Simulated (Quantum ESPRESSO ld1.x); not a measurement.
The run below uses ld1.x (Quantum ESPRESSO 7.5).

```
 &input
    zed=91.0,
    iswitch=1,
    rel=1,
    lsd=1,
    dft='SLA-NOC',
    config='[Hg] 5f3 6p5 7s0 6d0',
    verbosity='high',
    prefix='ld1',
    max_out_wfc=37,
    file_charge='ld1.rho',
 /
```

Command: `OMP_NUM_THREADS=1 ld1.x < ld1.in > ld1.out`

Output:

```
     Program LD1 v.7.5 starts

     --------------------------- All-electron run ----------------------------

     scalar relativistic calculation

     atomic number is 91.00
     dft =SLA-NOC   lsd =1 sic =0 latt =0  beta=0.20 tr2=1.0E-14
     Exchange-correlation= SLA-NOC
                           (   1   0   0   0   0   0   0)
     mesh =2141 r(mesh) = 100.39782 a.u. xmin = -8.00 dx = 0.00800
     1 Ry =  13.60569312 eV, c = 137.03599908

     n l     nl                  e(Ry)          e(Ha)          e(eV)
     1 0     1S 1( 1.00)   -8304.484422330   -4152.242211165-112988.2665949
     2 0     2S 1( 1.00)   -1547.388732949    -773.694366475 -21053.2962425
     2 1     2P 1( 3.00)   -1290.251441611    -645.125720805 -17554.7651661
     3 0     3S 1( 1.00)    -390.135269426    -195.067634713  -5308.0607523
     3 1     3P 1( 3.00)    -318.600079410    -159.300039705  -4334.7749094
     4 0     4S 1( 1.00)     -99.604961585     -49.802480793  -1355.1945409
     4 1     4P 1( 3.00)     -76.236920132     -38.118460066  -1037.2561400
     3 2     3D 1( 5.00)    -255.594993095    -127.797496547  -3477.5470398
     5 0     5S 1( 1.00)     -23.056087620     -11.528043810   -313.6940528
     5 1     5P 1( 3.00)     -15.881504854      -7.940752427   -216.0788814
     4 2     4D 1( 5.00)     -52.415853082     -26.207926541   -713.1540118
     6 0     6S 1( 1.00)      -4.924323197      -2.462161598    -66.9988303
     5 2     5D 1( 5.00)      -8.290062077      -4.145031038   -112.7920406
     4 3     4F 1( 7.00)     -27.015920670     -13.507960335   -367.5703261
     5 3     5F 1( 3.00)      -1.692043196      -0.846021598    -23.0214205
     6 1     6P 1( 3.00)      -3.203756732      -1.601878366    -43.5893309
     7 0     7S 1( 0.00)      -1.548366948      -0.774183474    -21.0666055
     6 2     6D 1( 0.00)      -1.581344135      -0.790672068    -21.5152830
     1 0     1S 2( 1.00)   -8304.481663689   -4152.240831844-112988.2290617
     2 0     2S 2( 1.00)   -1547.386689385    -773.693344692 -21053.2684384
     2 1     2P 2( 3.00)   -1290.248846537    -645.124423269 -17554.7298583
     3 0     3S 2( 1.00)    -390.117080379    -195.058540189  -5307.8132777
     3 1     3P 2( 3.00)    -318.581274215    -159.290637107  -4334.5190517
     4 0     4S 2( 1.00)     -99.589475533     -49.794737767  -1354.9838424
     4 1     4P 2( 3.00)     -76.222205468     -38.111102734  -1037.0559368
     3 2     3D 2( 5.00)    -255.579790364    -127.789895182  -3477.3401961
     5 0     5S 2( 1.00)     -22.984054188     -11.492027094   -312.7139880
     5 1     5P 2( 3.00)     -15.786815313      -7.893407656   -214.7905645
     4 2     4D 2( 5.00)     -52.399839547     -26.199919774   -712.9361366
     6 0     6S 2( 1.00)      -4.727385597      -2.363692799    -64.3193577
     5 2     5D 2( 5.00)      -8.162851497      -4.081425749   -111.0612525
     4 3     4F 2( 7.00)     -26.994423893     -13.497211946   -367.2778475
     5 3     5F 2( 0.00)      -1.518029004      -0.759014502    -20.6538368
     6 1     6P 2( 2.00)      -3.018369630      -1.509184815    -41.0670109
     7 0     7S 2( 0.00)      -1.460272627      -0.730136313    -19.8680212
     6 2     6D 2( 0.00)      -1.449701762      -0.724850881    -19.7241973

     final scf error:  5.0E-15 reached in  29 iterations

     Etot =  -54361.452860 Ry,  -27180.726430 Ha, -739625.245333 eV
     Total magnetization:    4.00 Bohr mag.

     Ekin =   63724.550513 Ry,   31862.275257 Ha,  867016.678686 eV
     Encl = -137356.644197 Ry,  -68678.322098 Ha,-1868832.349343 eV
     Eh   =   20148.877518 Ry,   10074.438759 Ha,  274139.444279 eV
     Exc  =    -878.236694 Ry,    -439.118347 Ha,  -11949.018954 eV

     normalization and overlap integrals

     s(1S/1S) =  1.000000  <r> =   0.0139  <r2> =    0.0003  r(max) =   0.0083
     s(1S/2S) = -0.052712
     s(1S/3S) = -0.023052
     s(1S/4S) = -0.011693
     s(1S/5S) = -0.005836
     s(1S/6S) = -0.002595
     s(1S/7S) = -0.001164
     s(2S/2S) =  1.000000  <r> =   0.0582  <r2> =    0.0040  r(max) =   0.0491
     s(2S/3S) = -0.015157
     s(2S/4S) = -0.007309
     s(2S/5S) = -0.003605
     s(2S/6S) = -0.001599
     s(2S/7S) = -0.000717
     s(2P/2P) =  1.000000  <r> =   0.0541  <r2> =    0.0036  r(max) =   0.0418
     s(2P/3P) = -0.011453
     s(2P/4P) = -0.005263
     s(2P/5P) = -0.002477
     s(2P/6P) = -0.000999
     s(3S/3S) =  1.000000  <r> =   0.1503  <r2> =    0.0259  r(max) =   0.1388
     s(3S/4S) = -0.005423
     s(3S/5S) = -0.002570
     s(3S/6S) = -0.001130
     s(3S/7S) = -0.000506
     s(3P/3P) =  1.000000  <r> =   0.1543  <r2> =    0.0276  r(max) =   0.1410
     s(3P/4P) = -0.004459
     s(3P/5P) = -0.002016
     s(3P/6P) = -0.000808
     s(4S/4S) =  1.000000  <r> =   0.3260  <r2> =    0.1199  r(max) =   0.3089
     s(4S/5S) = -0.001875
     s(4S/6S) = -0.000804
     s(4S/7S) = -0.000358
     s(4P/4P) =  1.000000  <r> =   0.3509  <r2> =    0.1398  r(max) =   0.3293
     s(4P/5P) = -0.001503
     s(4P/6P) = -0.000588
     s(3D/3D) =  1.000000  <r> =   0.1403  <r2> =    0.0230  r(max) =   0.1155
     s(3D/4D) = -0.003279
     s(3D/5D) = -0.001300
     s(3D/6D) = -0.000416
     s(5S/5S) =  1.000000  <r> =   0.6822  <r2> =    0.5202  r(max) =   0.6448
     s(5S/6S) = -0.000528
     s(5S/7S) = -0.000232
     s(5P/5P) =  1.000000  <r> =   0.7695  <r2> =    0.6648  r(max) =   0.7154
     s(5P/6P) = -0.000377
     s(4D/4D) =  1.000000  <r> =   0.3645  <r2> =    0.1529  r(max) =   0.3346
     s(4D/5D) = -0.001081
     s(4D/6D) = -0.000339
     s(6S/6S) =  1.000000  <r> =   1.5090  <r2> =    2.5393  r(max) =   1.3898
     s(6S/7S) = -0.000127
     s(5D/5D) =  1.000000  <r> =   0.9116  <r2> =    0.9446  r(max) =   0.8197
     s(5D/6D) = -0.000207
     s(4F/4F) =  1.000000  <r> =   0.3624  <r2> =    0.1541  r(max) =   0.2897
     s(4F/5F) = -0.000489
     s(5F/5F) =  1.000000  <r> =   1.5305  <r2> =    2.8506  r(max) =   1.1288
     s(6P/6P) =  1.000000  <r> =   1.8358  <r2> =    3.7715  r(max) =   1.6572
     s(7S/7S) =  1.000000  <r> =   3.3311  <r2> =   12.3088  r(max) =   3.1178
     s(6D/6D) =  1.000000  <r> =   2.6130  <r2> =    7.7019  r(max) =   2.2822
     s(1S/1S) =  1.000000  <r> =   0.0139  <r2> =    0.0003  r(max) =   0.0083
     s(1S/2S) = -0.052713
     s(1S/3S) = -0.023052
     s(1S/4S) = -0.011692
     s(1S/5S) = -0.005847
     s(1S/6S) = -0.002596
     s(1S/7S) = -0.001122
     s(2S/2S) =  1.000000  <r> =   0.0582  <r2> =    0.0040  r(max) =   0.0491
     s(2S/3S) = -0.015157
     s(2S/4S) = -0.007309
     s(2S/5S) = -0.003612
     s(2S/6S) = -0.001599
     s(2S/7S) = -0.000691
     s(2P/2P) =  1.000000  <r> =   0.0541  <r2> =    0.0036  r(max) =   0.0418
     s(2P/3P) = -0.011454
     s(2P/4P) = -0.005262
     s(2P/5P) = -0.002484
     s(2P/6P) = -0.000988
     s(3S/3S) =  1.000000  <r> =   0.1503  <r2> =    0.0259  r(max) =   0.1388
     s(3S/4S) = -0.005423
     s(3S/5S) = -0.002575
     s(3S/6S) = -0.001130
     s(3S/7S) = -0.000488
     s(3P/3P) =  1.000000  <r> =   0.1543  <r2> =    0.0276  r(max) =   0.1410
     s(3P/4P) = -0.004459
     s(3P/5P) = -0.002022
     s(3P/6P) = -0.000799
     s(4S/4S) =  1.000000  <r> =   0.3260  <r2> =    0.1199  r(max) =   0.3089
     s(4S/5S) = -0.001878
     s(4S/6S) = -0.000803
     s(4S/7S) = -0.000345
     s(4P/4P) =  1.000000  <r> =   0.3509  <r2> =    0.1398  r(max) =   0.3319
     s(4P/5P) = -0.001508
     s(4P/6P) = -0.000581
     s(3D/3D) =  1.000000  <r> =   0.1403  <r2> =    0.0230  r(max) =   0.1155
     s(3D/4D) = -0.003279
     s(3D/5D) = -0.001307
     s(3D/6D) = -0.000395
     s(5S/5S) =  1.000000  <r> =   0.6812  <r2> =    0.5187  r(max) =   0.6448
     s(5S/6S) = -0.000529
     s(5S/7S) = -0.000224
     s(5P/5P) =  1.000000  <r> =   0.7678  <r2> =    0.6617  r(max) =   0.7154
     s(5P/6P) = -0.000374
     s(4D/4D) =  1.000000  <r> =   0.3645  <r2> =    0.1528  r(max) =   0.3346
     s(4D/5D) = -0.001087
     s(4D/6D) = -0.000322
     s(6S/6S) =  1.000000  <r> =   1.5108  <r2> =    2.5479  r(max) =   1.3787
     s(6S/7S) = -0.000123
     s(5D/5D) =  1.000000  <r> =   0.9077  <r2> =    0.9365  r(max) =   0.8131
     s(5D/6D) = -0.000198
     s(4F/4F) =  1.000000  <r> =   0.3623  <r2> =    0.1539  r(max) =   0.2897
     s(4F/5F) = -0.000491
     s(5F/5F) =  1.000000  <r> =   1.5485  <r2> =    2.9494  r(max) =   1.1198
     s(6P/6P) =  1.000000  <r> =   1.8519  <r2> =    3.8445  r(max) =   1.6572
     s(7S/7S) =  1.000000  <r> =   3.4143  <r2> =   12.9350  r(max) =   3.1681
     s(6D/6D) =  1.000000  <r> =   2.7012  <r2> =    8.2524  r(max) =   2.3190

     ------------------------ End of All-electron run ------------------------
```

Run on one thread of a shared host, so times are rough (Intel(R) Xeon(R) Processor @ 2.60GHz): 0.93 s of CPU time, 1.8 s wall, 29 iterations on 2141 mesh points.
